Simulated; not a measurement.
Input (PBE-QIDH/def2-TZVPD):

Input:
```yaml
crystal:
  periodic: [false, false, false]
  atoms:
    - {symbol: Ca, position_ang: [-0.00000000, -0.00000000, -0.60863799]}
    - {symbol: F, position_ang: [0.00000000, 0.00000000, 1.35252886]}
basis:
  gaussian:
    orbitals: def2-TZVPD
hamiltonian:
  xc: {name: PBE-QIDH}
magnetization: {spin_polarized: true, initial_magnetization: 1}
correlation: {electrons: outside_noble_gas}
```

End of the output:

```
integrals: 0.03 GiB planned
643 factors; integrals over basis functions are off by at most 9.7e-4 eV
mean field: 0.27 GiB planned
mean field evaluation 1: about -21139.3882 eV, gradient 2.9e1 eV
mean field evaluation 2: about -21139.3964 eV, gradient 2.9e1 eV
mean field evaluation 4: about -21142.5405 eV, gradient 1.4e0 eV
mean field evaluation 8: about -21142.5922 eV, gradient 8.2e-2 eV
mean field evaluation 16: about -21142.5926 eV, gradient 9.8e-4 eV
mean field -21142.59256361 eV, -776.9759457488 hartree, gradient 4.9e-6 eV, S^2 0.750194; 0 other end points of the search recorded, 0 dependent functions left out
10 core orbitals not correlated, not the lowest: weight in the atoms' cores, before any rotation towards them, 0.678 or more for the frozen orbitals, at most 0.318 for the correlated occupied ones
reference -21142.59257625 eV, -776.9759462133 hartree; 5, 4 occupied and 61, 62 virtual orbitals, 643 factors
second order -8.50414832 eV of doubles, -0.00000000 eV of singles
Total energy: -21145.42729236 eV, -777.0801201087 hartree
```
